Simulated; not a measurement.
Computed order of ionisation of radium. At each step one electron was removed from each of the four highest sub-shells of the ion before, moves of one valence electron (up to charge 6) and the configuration listed by NIST were tried, and the lowest configuration was kept. Level of theory: scalar-relativistic Kohn-Sham, LDA (Slater exchange, Perdew-Wang correlation), spin-polarised, spherical densities, finite nucleus; Fermi nuclear charge, rms radius of each element as measured or else 0.836 A^(1/3) + 0.57 fm (a radial shooting solver on a logarithmic mesh with Libxc functionals). Open shells are filled with parallel spins first.

| species | lowest configuration found | NIST configuration | margin to the next tried (eV) | IE (eV) | NIST IE (eV) | kind |
|---|---|---|---|---|---|---|
| Ra | [Rn] 7s2 | same | 1.640 | 5.492 | 5.278 | exp. |
| Ra+ | [Rn] 7s1 | same | 1.698 | 10.490 | 10.147 | exp. |
| Ra2+ | [Rn] | same | 16.402 | 33.855 | 31 | theory |
| Ra3+ | [Hg] 6p5 | same | 19.493 | 44.150 | 41 | theory |
| Ra4+ | [Hg] 6p4 | same | 20.300 | 54.773 | 53 | theory |
| Ra5+ | [Hg] 6p3 | same | 21.179 | 68.393 | 64 | theory |
| Ra6+ | [Hg] 6p2 | same | 19.298 | 80.119 | 82 | theory |
| Ra7+ | [Hg] 6p1 | same | 20.803 | 92.012 | 97 | theory |
| Ra8+ | [Hg] | same | 22.547 | 128.55 | 124 | theory |
| Ra9+ | [Xe] 4f14 5d10 6s1 | same | 45.230 | 143.93 | 140 | theory |
| Ra10+ | [Xe] 4f14 5d10 | same | 46.856 | 208.69 | 205 | theory |
| Ra11+ | [Xe] 4f14 5d9 | same | 93.740 | 231.08 | 227 | theory |
| Ra12+ | [Xe] 4f14 5d8 | same | 95.018 | 253.92 | 250 | theory |
| Ra13+ | [Xe] 4f14 5d7 | same | 96.312 | 277.15 | 274 | theory |

Reference values: NIST Atomic Spectra Database (exp. = measured, semi-emp. = semi-empirical, theory = theoretical value adopted there). Open shells are spherical and high-spin; term and fine-structure splittings are not resolved. Spin-orbit splitting is averaged out at the scalar-relativistic level.

Beside tabulated values, note that scalar-relativistic runs lack spin-orbit coupling.

Timing: 15 timed runs behind this needed 0.37 to 6.7 s of wall time each (median 0.44 s), on one thread (processor not recorded).
